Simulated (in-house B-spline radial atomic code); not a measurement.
Orbital energies and mean radii along the 53-electron series, configuration 1s2 2s2 2p6 3s2 3p6 3d10 4s2 4p6 4d10 4f5/2(6) 4f7/2(1). The effective charge is n√(-2ε), a non-relativistic measure. Computed with a radial B-spline atomic code at the basis-set limit: Dirac-Hartree-Fock, jj configuration that fills j = l - 1/2 first, finite nuclei.

| ion | Z | energy of 4d5/2 (Eh) | mean radius of 4d5/2 (bohr) | energy of 4d3/2 (Eh) | mean radius of 4d3/2 (bohr) | energy of 4f7/2 (Eh) | mean radius of 4f7/2 (bohr) | effective charge of 4d5/2 |
| --- | --- | --- | --- | --- | --- | --- | --- | --- |
| Er15+ | 68 | -18.332 | 0.56385 | -19.076 | 0.55329 | -11.973 | 0.60478 | 24.22 |
| Tm16+ | 69 | -20.012 | 0.54857 | -20.799 | 0.53803 | -13.414 | 0.58015 | 25.306 |
| Yb17+ | 70 | -21.76 | 0.53407 | -22.592 | 0.52358 | -14.923 | 0.55786 | 26.388 |
| Lu18+ | 71 | -23.575 | 0.52031 | -24.453 | 0.50987 | -16.5 | 0.53756 | 27.467 |
| Hf19+ | 72 | -25.458 | 0.50723 | -26.384 | 0.49686 | -18.144 | 0.51895 | 28.542 |
| Ta20+ | 73 | -27.406 | 0.4948 | -28.383 | 0.48448 | -19.854 | 0.50181 | 29.614 |
| W21+ | 74 | -29.421 | 0.48295 | -30.45 | 0.4727 | -21.63 | 0.48594 | 30.683 |
| Re22+ | 75 | -31.501 | 0.47166 | -32.586 | 0.46147 | -23.471 | 0.47121 | 31.75 |
| Os23+ | 76 | -33.647 | 0.46089 | -34.789 | 0.45076 | -25.377 | 0.45746 | 32.813 |
| Ir24+ | 77 | -35.857 | 0.4506 | -37.06 | 0.44053 | -27.348 | 0.44461 | 33.874 |
| Pt25+ | 78 | -38.133 | 0.44076 | -39.399 | 0.43074 | -29.384 | 0.43255 | 34.932 |
| Au26+ | 79 | -40.473 | 0.43134 | -41.805 | 0.42137 | -31.484 | 0.42121 | 35.988 |
| Hg27+ | 80 | -42.879 | 0.42232 | -44.279 | 0.41239 | -33.648 | 0.41051 | 37.042 |
| Tl28+ | 81 | -45.348 | 0.41367 | -46.821 | 0.40378 | -35.875 | 0.40041 | 38.094 |
| Pb29+ | 82 | -47.882 | 0.40537 | -49.43 | 0.39552 | -38.167 | 0.39084 | 39.144 |
| Bi30+ | 83 | -50.481 | 0.39739 | -52.108 | 0.38758 | -40.522 | 0.38176 | 40.192 |
| Po31+ | 84 | -53.144 | 0.38972 | -54.853 | 0.37994 | -42.94 | 0.37314 | 41.238 |
| At32+ | 85 | -55.871 | 0.38235 | -57.666 | 0.37259 | -45.421 | 0.36493 | 42.283 |
| Rn33+ | 86 | -58.662 | 0.37524 | -60.547 | 0.36551 | -47.965 | 0.35711 | 43.326 |
| Fr34+ | 87 | -61.517 | 0.3684 | -63.496 | 0.35868 | -50.573 | 0.34964 | 44.368 |
| Ra35+ | 88 | -64.437 | 0.3618 | -66.513 | 0.3521 | -53.243 | 0.3425 | 45.409 |
| Ac36+ | 89 | -67.42 | 0.35544 | -69.599 | 0.34574 | -55.976 | 0.33567 | 46.448 |

**Question.** How does the screening of 4d5/2 change?

**Answer.** Z less the effective charge goes from 43.78 at Z = 68 to 42.55 at Z = 89; as the effective charge is taken from the energy by the non-relativistic formula, relativistic binding enters this too.

Time and hardware: 22 timed runs behind this needed 0.61 to 1.9 s of wall time each (median 0.92 s), on one thread (processor not recorded).
